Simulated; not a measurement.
Reactions of CH5FGeOSi, SMILES `F[Si]1([GeH3])CO1`.

Isolated molecules relaxed with PBE0-D4/def2-TZVP; ΔE leaves out vibrations. CBS: MP2 limit from def2 TZ/QZ plus the TZ coupled-cluster correction, frozen cores. This one scheme is used for every species, atoms too. DFT in def2-TZVPP. B3LYP here is the variant with VWN-RPA as its local correlation; programs differ in this. No spin–orbit coupling; open shells (•) take unrestricted orbitals. Spin–orbit coupling would lower the free atoms: a little for C, F, O, Si; clearly for Ge. For Ge, Se outer-core shells are correlated without core-valence functions, so the limit isn't a true one: a few kJ/mol of doubt a bond, and 10 to 20 or more in all where bonds break to atoms. Scalar relativity is left out up to krypton. One conformer a species, not always the lowest.

```csv
reaction,CCSD(T)/CBS(def2) (kcal/mol)
`F[Si]1([GeH3])CO1` + H₂ → `[GeH3][SiH]1CO1` + H–F,?
`F[Si]1([GeH3])CO1` → `F[C@H]1O[Si@H]1[GeH3]`,49.6
`F[Si]1([GeH3])CO1` + HCl → `F[Si]1(Cl)CO1` + GeH₄,-18.2
`F[Si]1([GeH3])CO1` → C• + F• + Ge• + 5 H• + O• + Si•,837.3
`F[Si]1([GeH3])CO1` + `C#C[SeH]` → `C#[C][GeH3]` + `F[Si]1([SeH])CO1`,?
`F[Si]1([GeH3])CO1` → `F[CH]1O[SiH2][GeH2]1`,33.4
`F[Si]1([GeH3])CO1` + H₂ → `F[SiH]1CO1` + GeH₄,-0.4
`F[Si]1([GeH3])CO1` + `CC=N` → `C/C=[N]\[GeH3]` + `F[SiH]1CO1`,?
`F[Si]1([GeH3])CO1` + H₂Se → `F[Si]1([SeH])CO1` + GeH₄,-11.6
`F[Si]1([GeH3])CO1` → `O=[C]([SiH3])[GeH2][F]`,37.4
```

Problem. Fill in the missing values. (An estimate is asked.)

Solution. The calculation gave: `F[Si]1([GeH3])CO1` + H₂ → `[GeH3][SiH]1CO1` + H–F: +28.9 kcal/mol; `F[Si]1([GeH3])CO1` + `C#C[SeH]` → `C#[C][GeH3]` + `F[Si]1([SeH])CO1`: -26.0 kcal/mol; `F[Si]1([GeH3])CO1` + `CC=N` → `C/C=[N]\[GeH3]` + `F[SiH]1CO1`: +6.2 kcal/mol.

Largest T1 diagnostic: 0.014, for `F[C@H]1O[Si@H]1[GeH3]`.

Wall-clock times of runs on species here (2 to 11 atoms): PBE0-D4/def2-TZVPP single point (17 runs), 0.05 to 3.9 s each; PBE0-D4/def2-TZVP relaxation (17 runs), 0.15 s to 2.1 min each; PBE0-D4/def2-TZVP vibrational analysis (11 runs), 0.15 s to 3 min each; CCSD(T)/def2-TZVPP single point (17 runs), 0.1 s to 5.1 min each. They ran on 2 to 4 threads of various AMD EPYC, Arm Neoverse and Intel Xeon processors (where recorded). Some hosts were shared, and the program was a development build.
